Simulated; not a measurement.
Results at the PBE0-D4/def2-TZVP geometry: HOMO energy (PBE/def2-TZVPP) -8.14 eV; size of the dipole moment (B3LYP/def2-TZVPP) 2.20 D; LUMO energy (PBE/def2-TZVPP) -0.70 eV.

Each molecule was computed in one conformer, which needn't be the lowest.

(1) Which molecule gave them?
A. `N[SiH](O)[Si](N)(O)O`
B. `C=C[SiH2][Si](O)(O)F`
C. `O[SiH2][SiH2]Cl`
D. `O[SiH](Cl)O[Si](F)(F)Cl`

Answers

(1) D. The others give `C=C[SiH2][Si](O)(O)F`: -6.83, 1.51, -1.51; `O[SiH2][SiH2]Cl`: -6.71, 0.76, -1.84; `N[SiH](O)[Si](N)(O)O`: -5.68, 1.89, -0.53.

B3LYP here is the variant with VWN-RPA as its local correlation; programs differ in this.

Wall time of a run on species here: PBE0-D4/def2-TZVP vibrational analysis, 93 s. It ran on 2 threads (processor not recorded). Development build of the program.
